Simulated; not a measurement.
`O=C1O[SiH]1F` + NH₃ → `N[SiH]1OC1=O` + H–F at 700 K and 1 bar (ligand exchange at the Si–F bond).

Computed with an electronic-structure code on PBE0-D4/def2-TZVP structures; ΔE is electronic, products minus reactants. CCSD(T)/CBS adds triple-zeta CCSD(T) − MP2 to the extrapolated MP2 energy (def2 sets, frozen cores). This one scheme is used for every species. Each species was taken in one conformer, which may not be the lowest.

| species | CCSD(T)/CBS energy (Eh) | H − E (kJ/mol) | S (J/(mol·K)) |
| --- | --- | --- | --- |
| `O=C1O[SiH]1F` | -577.91535 | 116.8 | 382.4 |
| NH₃ | -56.50880 | 116.9 | 226.5 |
| `N[SiH]1OC1=O` | -534.00815 | 189.9 | 415.0 |
| H–F | -100.39570 | 45.2 | 198.5 |

H − E and S are ideal-gas, rigid-rotor, harmonic terms from PBE0-D4/def2-TZVP, for one conformer and one mirror image of each species. 1 Eh = 2625.50 kJ/mol, R = 8.31446 J/(mol·K).

Problem. By hand: ΔE, ΔH, ΔS and ΔG.

Solution. ΔE = (-534.00815) + (-100.39570) − (-577.91535) − (-56.50880) = 0.02030 Eh = 53.3 kJ/mol. Δ(H − E) = 189.9 + 45.2 − 116.8 − 116.9 = 1.4, so ΔH = 54.7 kJ/mol. ΔS = 415.0 + 198.5 − 382.4 − 226.5 = 4.6 J/(mol·K). ΔG = 54.7 − 700 × (4.6)/1000 = 51.5 kJ/mol.

Problem. By hand: the equilibrium constant, and the temperature at which ΔG would vanish if ΔH and ΔS stayed fixed.

Solution. log₁₀ K = −ΔG/(RT ln 10) = -3.8. ΔG = 0 at ΔH/ΔS = 11891 K, far beyond where these terms or the molecules hold.

The number of gas molecules stays the same, so ΔS is small and ΔH decides. A doubt of 5 kJ/mol in ΔE shifts log₁₀ K by 0.4 here. Other conformers and mirror images would add mixing entropy, several J/(mol·K) or more a flexible species. These are equilibria of isolated gas molecules and say nothing of rates. Largest T1 diagnostic: 0.017 (customary marks: 0.02 for closed shells, 0.045 for open ones).

Wall times of runs on species here (2 to 8 atoms): PBE0-D4/def2-TZVP relaxation (4 runs), 0.76 to 39 s each; PBE0-D4/def2-TZVP vibrational analysis (4 runs), 1.2 to 94 s each. They ran on 2 threads of various AMD EPYC, Arm Neoverse and Intel Xeon processors (where recorded). Some hosts were shared with other jobs. The program was a development build.
